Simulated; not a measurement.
Reactions of `[NH2][Mo](=[O])(=[S])[Cl]`.

Calculated with an electronic-structure code (gas phase, PBE0-D4/def2-TZVP geometries, no zero-point term in ΔE). CCSD(T)/CBS adds triple-zeta CCSD(T) − MP2 to the extrapolated MP2 energy (def2 sets, frozen cores). This one scheme is used for every species. def2 core potentials past Kr. For Mo outer-core shells are correlated without core-valence functions, which leaves a few kJ/mol of doubt a bond. Each species was taken in one conformer, which may not be the lowest.

| reaction | HF/CBS(def2) (kJ/mol) | MP2/CBS(def2) (kJ/mol) | CCSD(T)/CBS(def2) (kJ/mol) |
| --- | --- | --- | --- |
| `[NH2][Mo](=[O])(=[S])[Cl]` + CH₄ → `[CH3][Mo]([NH2])(=[O])=[S]` + HCl | 137 | 162 | 138 |
| `[NH2][Mo](=[O])(=[S])[Cl]` + H–F → `[NH2][Mo](=[O])([F])=[S]` + HCl | 3 | 46 | 22 |
| `[NH2][Mo](=[O])(=[S])[Cl]` + CH₄ → `[CH3][Mo](=[O])(=[S])[Cl]` + NH₃ | 84 | 88 | 83 |
| `[NH2][Mo](=[O])(=[S])[Cl]` + H₂O → `[NH2][Mo](=[O])([OH])=[S]` + HCl | 36 | 70 | 49 |
| `[NH2][Mo](=[O])(=[S])[Cl]` + H₂O → `[O]=[Mo]([OH])(=[S])[Cl]` + NH₃ | -20 | -9 | -11 |
| `[NH2][Mo](=[O])(=[S])[Cl]` + NH₃ → `[NH2][Mo]([NH2])(=[O])=[S]` + HCl | 69 | 93 | 74 |
| `[NH2][Mo](=[O])(=[S])[Cl]` + HCl → `[O]=[Mo](=[S])([Cl])[Cl]` + NH₃ | -44 | -67 | -48 |

Largest T1 diagnostic: 0.025, for `[CH3][Mo](=[O])(=[S])[Cl]`.

Wall times of runs on species here: PBE0-D4/def2-TZVP vibrational analysis (13 runs), 0.8 s to 2 min each. They ran on 2 to 4 threads of various AMD EPYC, Arm Neoverse and Intel Xeon processors (where recorded), plus one NVIDIA H100 GPU for one of the runs. Some shared hosts and GPUs; development build.
